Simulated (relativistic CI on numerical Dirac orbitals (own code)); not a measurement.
## Electric-dipole transitions in Rn45+

Computed by Dirac-Coulomb-Breit CI, separate exchange-only KLI orbitals for each configuration, a model potential for QED, unscaled Slater integrals (own radial code, finite nucleus).

Configuration list (outside the closed core [Ar] 3d10): 4s²4p⁶4d⁵, 4s²4p⁶4d⁴4f, 4s²4p⁵4d⁶, 4s4p⁶4d⁵4f, 4p⁶4d⁷, 4p⁵4d⁸, 4s²4p⁶4d³5s², 4s²4p⁶4d²4f5s², 4s4p⁶4d³4f5s². Double excitations out of closed p, d and f shells are left out; levels of such configurations are missing from the list, as are those of other unlisted configurations, and high levels can miss mixing partners.

```tsv
λ vac (nm)	Lower	Upper	A (s⁻¹)	E lower (cm⁻¹)	E upper (cm⁻¹)
3.7298	4s²4p⁶4d⁵ ²D5/2 [1]	4s²4p⁶4d⁴4f ²F°7/2 [192]	3.41e+11	0	2681113
3.7725	4s²4p⁶4d⁵ ²D5/2 [1]	4s²4p⁶4d⁴4f ²D°5/2 [180]	4.82e+12	0	2650744
3.7759	4s²4p⁶4d⁵ ²D5/2 [1]	4s²4p⁵4d⁶ ²F°5/2 [177]	1.38e+12	0	2648341
3.7890	4s²4p⁶4d⁵ ²D5/2 [1]	4s²4p⁶4d⁴4f ²D°3/2 [171]	4.04e+12	0	2639214
3.7953	4s²4p⁶4d⁵ ²D5/2 [1]	4s²4p⁶4d⁴4f ²D°3/2 [169]	8.24e+11	0	2634826
3.8043	4s²4p⁶4d⁵ ²D5/2 [1]	4s²4p⁶4d⁴4f ⁴D°7/2 [166]	3.93e+12	0	2628578
3.8060	4s²4p⁶4d⁵ ²D5/2 [1]	4s²4p⁶4d⁴4f ⁴H°7/2 [165]	6.88e+11	0	2627452
4.1410	4s²4p⁶4d⁵ ⁶S5/2 [2]	4s²4p⁶4d⁴4f ²F°7/2 [192]	3.60e+11	266258	2681113
4.2285	4s²4p⁶4d⁵ ⁴G7/2 [3]	4s²4p⁶4d⁴4f ²F°7/2 [192]	2.06e+11	316186	2681113
4.2388	4s²4p⁶4d⁵ ²H11/2 [5]	4s²4p⁶4d⁴4f ²G°9/2 [193]	2.76e+11	325152	2684325
4.5620	4s²4p⁶4d⁵ ⁶S5/2 [2]	4s²4p⁶4d⁴4f ⁴D°7/2 [110]	1.44e+11	266258	2458291
4.6136	4s²4p⁶4d⁵ ²H11/2 [5]	4s²4p⁵4d⁶ ²G°9/2 [119]	1.73e+11	325152	2492668
4.6231	4s²4p⁶4d⁵ ²G9/2 [6]	4s²4p⁶4d⁴4f ⁴I°11/2 [123]	1.61e+11	345697	2508730
4.6472	4s²4p⁶4d⁵ ⁴G7/2 [3]	4s²4p⁶4d⁴4f ⁴P°5/2 [113]	2.76e+11	316186	2468034
4.6852	4s²4p⁶4d⁵ ²H11/2 [5]	4s²4p⁶4d⁴4f ²K°13/2 [111]	2.02e+11	325152	2459525
4.6882	4s²4p⁶4d⁵ ²H11/2 [5]	4s²4p⁶4d⁴4f ⁴I°9/2 [109]	1.69e+11	325152	2458162
4.6975	4s²4p⁶4d⁵ ²H11/2 [5]	4s²4p⁶4d⁴4f ⁴H°11/2 [107]	1.45e+11	325152	2453950
4.7147	4s²4p⁶4d⁵ ²D5/2 [1]	4s²4p⁶4d⁴4f ⁴G°7/2 [48]	1.99e+11	0	2121007
4.7751	4s²4p⁶4d⁵ ²D5/2 [1]	4s²4p⁵4d⁶ ²P°3/2 [46]	2.51e+11	0	2094183
4.7828	4s²4p⁶4d⁵ ²D5/2 [1]	4s²4p⁵4d⁶ ²D°5/2 [45]	2.71e+11	0	2090834
```

Terms are leading LS components. Brackets give the number of a level in order of energy, since labels repeat. The list gives strong lines, with weight on those to low levels, without lines whose two gauges differ by over a factor of 2.5, among the lowest 200 of 1946 levels, so that lines to higher ones, which can be the strongest, are missing. Levels whose partners in the same complex of configurations lie outside the list can be far off, and so can their lines. Rates are taken at the computed energies, electric ones in the length gauge.

At this charge energies of transitions that change n are usually good to better than 1 %, and those within a shell (Δn = 0) to a few per cent.

LS names give the leading component of a level, which can be under half, so a name can repeat, a term be missing and a line seem to break the LS rules.

Timing: the calculation behind this took 1.9 s (wall time) on one thread of Arm Neoverse N1. The host was shared, so the time is rough.
